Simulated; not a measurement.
The numbers below are computed, except where a source is named.
Correlation energies from several functionals, in hartree. Species: Ac3+ [Rn]; Pb3+ [Xe] 4f14 5d10 6s1; Zn [Ar] 3d10 4s2; Ne [Ne]. Level of theory: non-relativistic Kohn-Sham, r2SCAN, spin-polarised, spherical densities, point nucleus; meta-GGA in the generalised Kohn-Sham scheme (a radial shooting solver on a logarithmic mesh with Libxc functionals). Every spin shell is full or empty, so the densities are truly spherical. Functionals are evaluated on that one density, not self-consistently.

functional     Ac3+     Pb3+       Zn        Ne
PW92        -9.1862  -8.4097  -2.6541  -0.74144
VWN5        -9.2224  -8.4441  -2.6665  -0.74502
PZ          -9.1974  -8.4164  -2.6500  -0.73877
Wigner      -4.6734  -4.2854  -1.5849  -0.51522
PBEsol      -6.0665  -5.5359  -1.6093  -0.40992
LYP         -4.7385  -4.3569  -1.4307  -0.38331
P86         -6.0993  -5.5561  -1.5972  -0.38671
TPSS        -5.4254  -4.9488  -1.4074  -0.35193
revTPSS     -5.4680  -4.9867  -1.4316  -0.36276
B95         -6.7827  -6.1609  -1.6768  -0.38887
Tao-Mo      -5.3109  -4.8441  -1.3381  -0.31276

Cost: 4 timed runs behind this needed 0.1 to 0.28 s of wall time each, on one thread (processor not recorded).
